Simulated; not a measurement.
Reactions of H$_{4}$SeSn, SMILES `[SeH][SnH3]`.

Program: an electronic-structure code. Geometries: PBE0-D4/def2-TZVP. ΔE: electronic, gas phase. CBS: MP2 limit from def2 TZ/QZ plus the TZ coupled-cluster correction, frozen cores. This one scheme is used for every species, atoms too. Functionals use def2-TZVPP. No spin–orbit coupling; open shells (•) take unrestricted orbitals. Spin–orbit coupling would lower the free atoms: clearly for Se; strongly for Sn. def2 core potentials past Kr. Bonds to I, Se, Sn are less sure, by a few kJ/mol each and by 10 to 20 or more in all where they break to atoms, as the def2 sets lack core-valence functions. Scalar relativity is left out up to krypton. Each species was taken in one conformer, which may not be the lowest.

| reaction | CCSD/CBS(def2) (kJ/mol) | PBE0-D4 (kJ/mol) | HF/CBS(def2) (kJ/mol) | CCSD(T)/CBS(def2) (kJ/mol) |
| --- | --- | --- | --- | --- |
| `[SeH][SnH3]` → 4 H• + Se• + Sn• | 1384 | 1353 | 962 | 1403 |
| `[SeH][SnH3]` + `C[SiH]1CO1` → `C[Si]1([SeH])CO1` + `[SnH4]` | 9 | 0 | 16 | 7 |
| `[SeH][SnH3]` + `OCS` → `SC[O][SnH3]` + H₂Se | 45 | 47 | 53 | 41 |
| `[SeH][SnH3]` + `CS[SiH3]` → `CS[SiH2][SeH]` + `[SnH4]` | 15 | 6 | 25 | 13 |
| `[SeH][SnH3]` + `C=N` → `C=[N][SnH3]` + H₂Se | 91 | 91 | 95 | 88 |
| `[SeH][SnH3]` + H₂O → `[OH][SnH3]` + H₂Se | 68 | 71 | 61 | 68 |
| `[SeH][SnH3]` + CH₃NH₂ → `NC[SeH]` + `[SnH4]` | 129 | 121 | 133 | 127 |
| `[SeH][SnH3]` + HI → `[SnH3][I]` + H₂Se | -38 | -35 | -44 | -37 |
| `[SeH][SnH3]` + `OCO` → `OC[O][SnH3]` + H₂Se | 73 | 79 | 73 | 71 |
| `[SeH][SnH3]` + `OPO` → `OP(O)[SeH]` + `[SnH4]` | 59 | 43 | 69 | 54 |

Largest T1 diagnostic: 0.014, for `C=[N][SnH3]`.

Wall-clock times of runs on species here (2 to 11 atoms): PBE0-D4/def2-TZVPP single point (21 runs), 0.2 to 16 s each; PBE0-D4/def2-TZVP relaxation (21 runs), 0.8 s to 2.5 min each; CCSD(T)/def2-TZVPP single point (21 runs), 0.3 s to 7 min each; PBE0-D4/def2-TZVP vibrational analysis (16 runs), 0.8 s to 2.3 min each. They ran on 2 to 4 threads of various AMD EPYC, Arm Neoverse and Intel Xeon processors (where recorded). Some hosts were shared, so the times are rough. The program was a development build.
